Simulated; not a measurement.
Consider the redistribution: `[F][Ga]([F])[O][SiH3]` + `C[NH][AlH2]` → `[AlH2][NH][SiH3]` + `C[O][Ga]([F])[F]`.

Program: an electronic-structure code. Geometries: PBE0-D4/def2-TZVP. ΔE: electronic, gas phase. CBS: MP2 limit from def2 TZ/QZ plus the TZ coupled-cluster correction, frozen cores. Functionals use def2-TZVPP. B3LYP here is the variant with VWN-RPA as its local correlation; programs differ in this. For Ga outer-core shells are correlated without core-valence functions, which leaves a few kJ/mol of doubt a bond. Scalar relativity is left out up to krypton. Each species was taken in one conformer, which may not be the lowest.

Task: Is it downhill or uphill in electronic energy at CCSD(T)/CBS, and by how much? (An estimate is asked.)

Result: Computed: Uphill: ΔE = +14.9 kcal/mol.

Task: What do these levels give: PBE-D4, r2SCAN-D4, PBE0-D4, B3LYP-D4, B2PLYP, revPBE, r2SCANh, r2SCAN0, BHLYP, RPA@PBE/def2-TZVPP, HF/def2-SVP, CCSD/def2-TZVPP? (An estimate is asked.)

Result: Computed: PBE-D4 13.3, r2SCAN-D4 14.3, PBE0-D4 14.2, B3LYP-D4 14.6, B2PLYP 15.2, revPBE 13.4, r2SCANh 14.6, r2SCAN0 15.0, BHLYP 15.9, RPA@PBE/def2-TZVPP 14.4, HF/def2-SVP 15.5, CCSD/def2-TZVPP 15.4 kcal/mol.

Largest T1 diagnostic among the species: 0.014.

In def2-TZVPP, CCSD(T) changes the Hartree–Fock value by −1.8 kcal/mol (the triples alone add −0.4 kcal/mol) and MP2 changes it by −1.2 kcal/mol. From PBE to PBE0 (25 % exact exchange), in def2-TZVPP and without D4, ΔE moves by +0.9 kcal/mol.

Wall times of runs on species here (8 to 9 atoms): PBE-D4/def2-TZVPP single point (4 runs), 2 to 7 s each; CCSD(T)/def2-SVP single point (4 runs), 1.5 to 17 s each; PBE0-D4/def2-TZVP relaxation (4 runs), 17 s to 2 min each; PBE0-D4/def2-TZVP vibrational analysis (4 runs), 86 s to 5.2 min each. They ran on 2 to 4 threads of Arm Neoverse V1 or Arm Neoverse V2 (where recorded). Some hosts were shared with other jobs. The program was a development build.
